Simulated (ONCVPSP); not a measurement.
Before and after: ONCV potential for francium (Fr)

```
Element                 : francium
Generator               : ONCVPSP 4.0.1
Type                    : optimised norm-conserving Vanderbilt (ONCV)
Functional              : LDA (Perdew-Zunger)
Relativity              : fully relativistic
Frozen core             : [Xe] 4f14 5d10
Valence charge          : 9
Reference configuration : 6s2 6p6 (charge +1)
Partial waves           : 6s: rc 2.60 bohr, ncon 4, nbas 9, qcut 5.1 1/bohr, 2 projectors, debl 2 Ha; 6p: rc 2.20 bohr, ncon 3, nbas 6, qcut 4.2 1/bohr, 1 projector; d scattering state at 0.24 Ha: rc 2.25 bohr, ncon 3, nbas 6, qcut 3.8 1/bohr, 3 projectors, debl 3.4 Ha
Local potential         : polynomial inside 1.90 bohr (lpopt 2, dvloc0 0 Ha)
Core correction         : Teter function, fcfact 1.75, rcfact 1.6
```

Open shells are filled in proportion to 2j + 1.

In the d channel the program set the typed energies aside and used 0.050, 3.450, 6.850 Ha (j = l + 1/2; the other j can differ).

Change: local potential polynomial inside 1.90 bohr (lpopt 2, dvloc0 -3 Ha).

Cutoffs: the cutoffs (Ha) at which the residual kinetic energy of the hardest occupied pseudo-wave falls to 1 and 0.1 mHa per electron; they do not see the model core or the augmentation charge, which bear on the density cutoff. Errors are all-electron minus pseudo energies relative to the spin-unpolarised reference configuration.

Task: What does the change do?

Result: The potential gets neither clearly harder nor softer (8.3 Ha and 21 Ha → 8.3 Ha and 21 Ha); the lowest positive-energy flag moves from s at 124.8 eV to s at 52.0 eV; of the 4 tests that both files solve, the error grows in 1 and shrinks in 0 by more than 15 % and 0.3 meV (median size 0.2 → 0.3 meV); the range in which the s phases agree narrows (upper end 3.9 → 1.9); neither file shows a bound ghost.

```tsv
quantity	base	changed
cutoff, loose	8.3 Ha	8.3 Ha
cutoff, tight	21 Ha	21 Ha
bound ghosts	none	none
GHOST(+) flags under 300 eV	s at 124.8 eV	s at 52.0 eV, d5/2 at 228.2 eV
error for 6s2 6p6 7s1, meV [ΔE -4.19 eV]	-0.2	+0.1
error for 6s2 6p6 7s0.5, meV [ΔE -2.57 eV]	0.0	+0.2
error for 6s2 6p6 7p1, meV [ΔE -2.49 eV]	+7.5	+18
error for 6s2 6p6 6d0.5 7s0.5, meV [ΔE -3.19 eV]	+0.2	+0.4
s: phases at 2.63 bohr within 0.05 rad from the reference energy up to (Ha; the scan ends near 5)	3.9	1.9
p3/2: phases at 2.23 bohr within 0.05 rad from the reference energy up to (Ha; the scan ends near 5)	0.9	0.3
p1/2: phases at 2.23 bohr within 0.05 rad from the reference energy up to (Ha; the scan ends near 5)	0.8	0.2
d5/2: phases at 2.28 bohr within 0.05 rad from the reference energy up to (Ha; the scan ends near 5)	4.9	4.8
d3/2: phases at 2.28 bohr within 0.05 rad from the reference energy up to (Ha; the scan ends near 5)	4.8	4.7
rms error of d²Exc/dni dnj with the model core, mHa	5.66	5.66
```

Base: The cutoffs count occupied waves only; projector 3 of the d channel, the hardest unoccupied one, needs 62 Ha at the loose tolerance. Changed file: The cutoffs count occupied waves only; projector 3 of the d channel, the hardest unoccupied one, needs 62 Ha at the loose tolerance.

Run times: of two timed runs behind this, the shorter took 7.5 s of wall time and the longer 8.6 s, on one thread (processor not recorded).
